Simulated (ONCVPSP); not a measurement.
# Ag (Z = 47): ONCV pseudisation with PBE, fully relativistic reference atom.

Input for ONCVPSP 4.0.1:

```
# ATOM AND REFERENCE CONFIGURATION
# atsym  z   nc   nv     iexc    psfile
  Ag 47.00    8    1        4      upf
#
#   n    l    f
    1    0    2.00
    2    0    2.00
    2    1    6.00
    3    0    2.00
    3    1    6.00
    3    2   10.00
    4    0    2.00
    4    1    6.00
    4    2    8.00
#
# PSEUDOPOTENTIAL AND OPTIMIZATION
# lmax
    2
#
#   l,   rc,      ep,       ncon, nbas, qcut
    0    1.20    0.21    5    9    4.50
    1    1.30    0.06    3    6    7.70
    2    1.10    0.00    3    8    8.90
#
# LOCAL POTENTIAL
# lloc, lpopt,  rc(5),   dvloc0
    4    2    0.75   -1.00
#
# VANDERBILT-KLEINMAN-BYLANDER PROJECTORs
# l, nproj, debl
    0    2    2.70
    1    2    1.40
    2    3    3.30
#
# MODEL CORE CHARGE
# icmod, fcfact, rcfact
    3    3.75    1.60
#
# LOG DERIVATIVE ANALYSIS
# epsh1, epsh2, depsh
   -3.00    5.00    0.02
#
# OUTPUT GRID
# rlmax, drl
    6.00    0.01
#
# TEST CONFIGURATIONS
# ncnf
    4
# nvcnf
#   n    l    f
    2
    4    2   10.00
    5    0    1.00
#
    1
    4    2   10.00
#
    1
    4    2    9.00
#
    2
    4    2   10.00
    5    0    0.50
#
```

Command:

```bash
oncvpspr.x < Ag.dat > Ag.out
```

Resulting log (shortened: citation, most of the input echo, consistency checks and plot data are left out):

```
ONCVPSP  (Optimized Norm-Conservinng Vanderbilt PSeudopotential)
relativistic version 4.0.1

#   n    l    f        energy (Ha)
    1    0    2.00    -9.3178248D+02
    2    0    2.00    -1.3840004D+02
    2    1    6.00    -1.2226960D+02    -1.2871266D+02
    3    0    2.00    -2.6558100D+01
    3    1    6.00    -2.1568325D+01    -2.2705719D+01
    3    2   10.00    -1.4522634D+01    -1.4751715D+01
    4    0    2.00    -4.9109611D+00
    4    1    6.00    -3.4974827D+00    -3.6892350D+00
    4    2    8.00    -1.5972664D+00    -1.6218697D+00

Reference configufation results
  iterations    21
  all-electron total energy (Ha)   -5.31481278D+03

Begin loop to  construct optimized pseudo wave functions
and semi-local pseudopoentials for all angular momenta

   Wellstate for l =  0  n =  7 kap= -1
     eigenvalue =   0.2100
     asymptotic potential =   0.7100
     half-point radius =  5.1632

   Wellstate for l =  0  n =  8 kap= -1
     eigenvalue =   2.9100
     asymptotic potential =   3.4100
     half-point radius =  3.3841

Calculating optimized projector #   1

 for l=   0

    Fraction of norm inside rc  0.015455
    Optimizing pswf for qcut=   4.50 a_B^-1,  ecut=  10.10 Ha

optimize: ERROR ps0norm > uunorm, code will stop
```

The run stopped because the continuity conditions at rc already need more norm inside rc than the all-electron wave has, so norm conservation cannot be met.

The run took about 0.5 s on one core of a shared server CPU.
